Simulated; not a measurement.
Ds, 110 electrons, occupied as [Hg] 5f14 6p5 6d9 7s1 7p1 (a chosen configuration; the ground configuration is not known). All-electron calculation, scalar-relativistic Kohn-Sham, LDA (Slater exchange, VWN5 correlation), spin-polarised, spherical densities, finite nucleus; open shells are filled with parallel spins first (spin-orbit coupling, left out, can overturn this in heavy ions); Fermi nuclear charge, rms radius 6.05 fm (estimated from 0.836 A^(1/3) + 0.57 fm). Program: a radial shooting solver on a logarithmic mesh with Libxc functionals.

Local quantities along the radius. ELF = 1/(1 + alpha^2) is the electron localisation function; alpha = (tau - tau_W)/tau_unif compares the Pauli kinetic energy density with that of the uniform gas (summed over spins). tau is taken from the large components.

```
   r/bohr * ELF (the largest magnitude, 1, reaches the edge; | marks zero)
 0.000542 |                                                      *
0.0006361 |                                                      *
0.0007524 |                                                      *
0.0008901 |                                                      *
 0.001053 |                                                      *
 0.001236 |                                                      *
 0.001462 |                                                      *
 0.001729 |                                                      *
 0.002029 |                                                      *
   0.0024 |                                                      *
 0.002839 |                                                      *
 0.003359 |                                                      *
 0.003941 |                                                     *
 0.004662 |                                                     *
 0.005515 |                                                    *
 0.006472 |                                                 *
 0.007656 |                                            *
 0.009057 |                                   *
  0.01071 |                         *
  0.01257 |                   *
  0.01487 |                  *
  0.01759 |                      *
  0.02065 |                             *
  0.02442 |                                    *
  0.02889 |                                        *
  0.03418 |                                        *
  0.04011 |                                  *
  0.04744 |                        *
  0.05612 |                  *
  0.06586 |                     *
  0.07791 |                               *
  0.09216 |                                     *
    0.109 |                                   *
   0.1279 |                         *
   0.1513 |                  *
    0.179 |                       *
   0.2101 |                                  *
   0.2485 |                                      *
    0.294 |                               *
   0.3478 |                 *
   0.4081 |                 *
   0.4828 |                              *
   0.5711 |                                   *
   0.6702 |                               *
   0.7928 |                         *
   0.9378 |                       *
    1.109 |                         *
    1.302 |                           *
     1.54 |                          *
    1.822 |                        *
    2.138 |                      *
    2.529 |                   *
    2.992 |                *
    3.539 |            *
    4.153 |          *
    4.912 |        *
    5.811 |       *
    6.819 |     *
    8.067 |  *
    9.543 |*
    11.29 *
    13.25 *
```

On this mesh the ELF has minima near r = 0.015, 0.056, 0.15, 0.41, 0.94 bohr, which separate the shells, and maxima near 0.029 (0.75), 0.092 (0.69), 0.25 (0.70), 0.57 (0.65), 1.3 (0.51).

Time and hardware: the calculation behind this took 0.51 s of wall time on one thread (processor not recorded).
